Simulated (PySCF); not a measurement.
# Sg⁹⁵⁺: ionisation energy

Sg⁹⁵⁺ [Ne] 3s1 (2S) → Sg⁹⁶⁺ [Ne] (1S), as a difference of total energies. Calculation: PySCF 2.14, in an even-tempered Gaussian basis (16 s from 41 bohr⁻², ratio 2.5; 13 p from 53 bohr⁻², ratio 2.5; 4 d from 190 bohr⁻², ratio 2.7; 4 f from 280 bohr⁻², ratio 2.7); the spin-free X2C one-electron Hamiltonian (Gaussian nucleus). Correlated levels: outer shells: 1s2 frozen; virtual orbitals above 40 to 60 times the deepest correlated orbital energy dropped. The calculations carry no spin-orbit coupling.

| method | ionisation energy (eV) |
| --- | --- |
| UHF | 17562.8 |
| LDA | 17567.3 |
| PBE | 17579.8 |
| PBE0 | 17575.7 |
| r2SCAN | 17562.7 |
| TPSSh | 17572.6 |
| TPSS | 17573.6 |
| MP2 (outer shells) | 17563.8 |
| SCS-MP2 (outer shells) | 17563.6 |

Breit and QED terms and the two-electron picture change are absent.

For comparison: 17500 ± 400 eV (theoretical estimate listed by NIST; NIST Atomic Spectra Database, ionization energies).
